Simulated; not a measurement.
The numbers below are computed, except where a source is named.
Question: These are the eigenvalues of the occupied orbitals of an atom or ion with whole-number occupations (hartree). Level of theory: scalar-relativistic Kohn-Sham, BLYP, spin-unpolarised, spherical densities, point nucleus (a radial shooting solver on a logarithmic mesh with Libxc functionals).

orbital  eigenvalue
1s        -8308.364
2s        -1742.827
2p        -1231.941
3s        -472.9765
3p        -338.1945
3d        -269.6051
4s        -139.3048
4p        -96.01366
4d        -69.99711
4f        -46.95778
5s        -38.60686
5p        -24.04740
5d        -14.36323
6s         -8.31634
5f         -5.66548
6p         -4.09800
6d         -1.31314
7s         -1.04604
7p         -0.25441

Which element is it, and in what charge state? The configuration may be excited.

Answer: Z = 118, oganesson, charge 0: Og in [Rn] 5f14 6d10 7s2 7p6. The list shows which subshells hold electrons but not how many an open one holds; the 1s level, -8308.4 hartree, gives Z - s = 128.9 by -(Z - s)^2/2, which with screening and relativity narrows Z to a few neighbours, and the depths of the outer levels then fix element, charge and occupations together.

Time and hardware: the run behind this took 0.23 s (wall time) on one thread (processor not recorded).
